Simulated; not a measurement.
Results at the PBE0-D4/def2-TZVP geometry: HOMO–LUMO gap (PBE0/def2-TZVPP) 6.91 eV; HOMO energy (ωB97M-V/def2-TZVPP) -9.16 eV; HOMO energy (PBE/def2-TZVPP) -5.63 eV.

(1) Which molecule gave them?
A. `ClC1=CCOC1`
B. `C/C(C=O)=C\Cl`
C. `C=C(Cl)C(C)=O`
D. `[CH3][GaH][CH2]Br`

Answers

(1) A. The others give `C=C(Cl)C(C)=O`: 5.77, -10.05, -6.09; `[CH3][GaH][CH2]Br`: 6.53, -9.67, -6.29; `C/C(C=O)=C\Cl`: 5.82, -9.89, -6.01.

Wall times of runs on species here: PBE0-D4/def2-TZVP relaxation (4 runs), 24 s to 3 min each. They ran on 4 threads of Arm Neoverse V1 or Arm Neoverse V2. Shared hosts; development build.
